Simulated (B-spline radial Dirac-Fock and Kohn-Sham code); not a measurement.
## Elastic scattering of 386 eV positrons by the Pu atom

Calculated with an atomic code on a B-spline grid, using relativistic (Dirac) partial waves in the static field of the Dirac-Fock atom, without polarisation or absorption potentials.

```tsv
θ (°)	dσ/dΩ (Å²/sr)
0	75.1
1	73.0
2	67.2
3	58.8
5	39.8
7	24.5
10	11.5
15	3.97
20	1.74
25	0.930
30	0.587
40	0.298
50	0.173
60	0.111
70	0.0774
80	0.0570
90	0.0441
100	0.0355
110	0.0295
120	0.0253
130	0.0224
140	0.0203
150	0.0188
160	0.0178
170	0.0172
180	0.0171
```

Q: What integrated cross sections go with this distribution?

A: The total elastic cross section is 5.46 Å², the first transport cross section 0.638 Å² and the second, weighted with (3/2) sin²θ, 1.13 Å². The mean deflection is ⟨1 − cos θ⟩ = 0.117, and 3.1 % of the collisions scatter beyond 90°.

Phase shifts modulo π (rad) for κ = −1 to −5: -1.258, -0.056, 0.827, 1.459, -1.233.
